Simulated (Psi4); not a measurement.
Psi4 was given this input:
```
memory 2 GB

molecule {
0 3
  O    -0.00000000   -0.00000000   -0.97801093
  S     0.00000000    0.00000000    0.48900547
}

set basis 6-31g**
set reference uhf

energy('scf')
print_variables()
```

Problem. What does this run give for the <S^2>, total energy, nuclear repulsion energy, number of basis functions, dipole moment?

Solution. 
* **<S^2>**: 2.036
* **total energy**: -472.3274 Eh
* **nuclear repulsion energy**: 46.1717 Eh
* **number of basis functions**: 34
* **dipole moment**: 1.91 D

These values belong to the state on which the SCF converged, which isn't shown to be the lowest.
